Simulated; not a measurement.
All-electron atom: Pu+ in [Rn] 5f6 7s1.

Method: scalar-relativistic Kohn-Sham, PBE, spin-polarised, spherical densities, finite nucleus; open shells are filled with parallel spins first (spin-orbit coupling, left out, can overturn this in heavy ions); Fermi nuclear charge, rms radius 5.8948 fm; computed with a radial shooting solver on a logarithmic mesh with Libxc functionals.

Energy parts (eV):
total: -804072.32
kinetic: 952874.90
electron-nucleus: -2041673.93
Hartree: 298078.54
exchange-correlation: -13351.83

Orbitals (lengths in bohr, moments of r in powers of bohr; r(90%) holds 90 % of the orbital's charge):
1s up: occ. 1; eigenvalue (eV) -122180.0; <r^4> 1.747e-07; r(90%) 0.0245; <r> 0.01323; <1/r> 127.4
1s down: occ. 1; eigenvalue (eV) -122180.0; <r^4> 1.747e-07; r(90%) 0.0245; <r> 0.01323; <1/r> 127.4
2s up: occ. 1; eigenvalue (eV) -23039.77; <r^4> 0.00002367; r(90%) 0.0868; <r> 0.05549; <1/r> 30.06
2s down: occ. 1; eigenvalue (eV) -23039.75; <r^4> 0.00002367; r(90%) 0.0868; <r> 0.05549; <1/r> 30.06
2p up: occ. 3; eigenvalue (eV) -19010.87; <r^4> 0.00002199; r(90%) 0.0851; <r> 0.05199; <1/r> 24.83
2p down: occ. 3; eigenvalue (eV) -19010.86; <r^4> 0.00002199; r(90%) 0.0851; <r> 0.05199; <1/r> 24.83
3s up: occ. 1; eigenvalue (eV) -5861.211; <r^4> 0.0008334; r(90%) 0.210; <r> 0.1432; <1/r> 11.06
3s down: occ. 1; eigenvalue (eV) -5860.642; <r^4> 0.0008333; r(90%) 0.210; <r> 0.1432; <1/r> 11.06
3p up: occ. 3; eigenvalue (eV) -4747.998; <r^4> 0.001009; r(90%) 0.221; <r> 0.1479; <1/r> 9.597
3p down: occ. 3; eigenvalue (eV) -4747.403; <r^4> 0.001009; r(90%) 0.221; <r> 0.1479; <1/r> 9.598
3d up: occ. 5; eigenvalue (eV) -3810.292; <r^4> 0.0007813; r(90%) 0.208; <r> 0.1347; <1/r> 8.882
3d down: occ. 5; eigenvalue (eV) -3809.829; <r^4> 0.0007811; r(90%) 0.208; <r> 0.1347; <1/r> 8.882
4s up: occ. 1; eigenvalue (eV) -1515.165; <r^4> 0.01665; r(90%) 0.442; <r> 0.3094; <1/r> 4.836
4s down: occ. 1; eigenvalue (eV) -1514.794; <r^4> 0.01665; r(90%) 0.442; <r> 0.3094; <1/r> 4.835
4p up: occ. 3; eigenvalue (eV) -1151.577; <r^4> 0.02334; r(90%) 0.482; <r> 0.3340; <1/r> 4.234
4p down: occ. 3; eigenvalue (eV) -1151.269; <r^4> 0.02333; r(90%) 0.482; <r> 0.3340; <1/r> 4.233
4d up: occ. 5; eigenvalue (eV) -795.5141; <r^4> 0.02915; r(90%) 0.512; <r> 0.3462; <1/r> 3.824
4d down: occ. 5; eigenvalue (eV) -795.1757; <r^4> 0.02911; r(90%) 0.511; <r> 0.3462; <1/r> 3.824
4f up: occ. 7; eigenvalue (eV) -422.2359; <r^4> 0.03246; r(90%) 0.526; <r> 0.3405; <1/r> 3.483
4f down: occ. 7; eigenvalue (eV) -421.6910; <r^4> 0.03235; r(90%) 0.526; <r> 0.3404; <1/r> 3.483
5s up: occ. 1; eigenvalue (eV) -343.0217; <r^4> 0.2938; r(90%) 0.903; <r> 0.6403; <1/r> 2.193
5s down: occ. 1; eigenvalue (eV) -341.1735; <r^4> 0.2908; r(90%) 0.900; <r> 0.6388; <1/r> 2.200
5p up: occ. 3; eigenvalue (eV) -229.6946; <r^4> 0.4881; r(90%) 1.03; <r> 0.7221; <1/r> 1.886
5p down: occ. 3; eigenvalue (eV) -227.2269; <r^4> 0.4821; r(90%) 1.02; <r> 0.7198; <1/r> 1.894
5d up: occ. 5; eigenvalue (eV) -112.9844; <r^4> 0.9941; r(90%) 1.23; <r> 0.8451; <1/r> 1.568
5d down: occ. 5; eigenvalue (eV) -109.8820; <r^4> 0.9832; r(90%) 1.23; <r> 0.8419; <1/r> 1.576
6s up: occ. 1; eigenvalue (eV) -56.1714; <r^4> 7.211; r(90%) 2.01; <r> 1.415; <1/r> 0.9327
6s down: occ. 1; eigenvalue (eV) -52.8638; <r^4> 7.484; r(90%) 2.03; <r> 1.426; <1/r> 0.9239
6p up: occ. 3; eigenvalue (eV) -29.4655; <r^4> 18.65; r(90%) 2.56; <r> 1.765; <1/r> 0.7313
6p down: occ. 3; eigenvalue (eV) -26.8222; <r^4> 19.98; r(90%) 2.60; <r> 1.792; <1/r> 0.7184
7s up: occ. 1; eigenvalue (eV) -9.3490; <r^4> 356.5; r(90%) 5.37; <r> 3.718; <1/r> 0.3359
5f up: occ. 6; eigenvalue (eV) -9.1658; <r^4> 14.83; r(90%) 2.29; <r> 1.392; <1/r> 0.9752
7s down: occ. 0; eigenvalue (eV) -7.8871; <r^4> 371.8; r(90%) 5.40; <r> 3.757; <1/r> 0.3318
5f down: occ. 0; eigenvalue (eV) -5.9514; <r^4> 21.56; r(90%) 2.47; <r> 1.463; <1/r> 0.9486

The highest occupied level is 5f up at -9.166 eV. Summed over all electrons, <r^2> = 73.26 bohr^2, which gives a Langevin (diamagnetic) susceptibility term of -58 x 10^-6 cm^3/mol. The density falls to 0.001 e/bohr^3 at r = 4.54 bohr. The electron density at the nucleus is 8.026e+06 e/bohr^3 (large components only). The spin density at the nucleus is 183.1 e/bohr^3 (1s 0.7, 2s -1.6, 3s -14.3, 4s 14.0, 5s -60.1, 6s 41.3, 7s 203.2). Spin moment in Bohr magnetons: 7.

Run time: the calculation behind this took 0.36 s (wall time) on one thread (processor not recorded).
